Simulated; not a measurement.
Geometry (Å), basis def2-TZVPD:
```xyz
2

Sb     0.00000     0.00000    -0.03313
H      0.00000     0.00000     1.68939
```

Output of a run of the program:

```
Functional definition: B97M-V
integrals: 0.02 GiB planned
464 factors; their error is unknown
mean field: 0.24 GiB planned
mean field evaluation 1: about -6552.2458 eV, gradient 6.9e0 eV
mean field evaluation 2: about -6552.2722 eV, gradient 7.8e0 eV
mean field evaluation 4: about -6552.6745 eV, gradient 3.4e-1 eV
mean field evaluation 8: about -6552.6708 eV, gradient 9.4e-3 eV
mean field -6552.67075247 eV, -240.8062085935 hartree, gradient 8.1e-5 eV, S^2 2.004648; 0 other end points of the search recorded, 0 dependent functions left out
the calculation of the forces begins
reference -6552.67079773 eV, -240.8062102569 hartree; 13, 11 occupied and 52, 54 virtual orbitals, 464 factors
Total energy: -6552.67079773 eV, -240.8062102569 hartree
Atom 0 at    -0.000000    -0.000000    -0.033125 Å, force    -0.000000    -0.000000    -0.062098 eV/Å
Atom 1 at     0.000000     0.000000     1.689386 Å, force     0.000000    -0.000000     0.062098 eV/Å
Dipole moment:    -0.000000     0.000000    -0.080619 e Å
```

Question: Write an input that produces this run.

Answer: Several could match; the one computed here: 
Input:
```yaml
crystal:
  periodic: [false, false, false]
  atoms:
    - {symbol: Sb, position_ang: [-0.00000000, -0.00000000, -0.03312522]}
    - {symbol: H, position_ang: [0.00000000, 0.00000000, 1.68938604]}
basis:
  gaussian:
    orbitals: def2-TZVPD
hamiltonian:
  xc: {name: B97M-V}
magnetization: {spin_polarized: true, initial_magnetization: 2}
output: {forces: true}
```
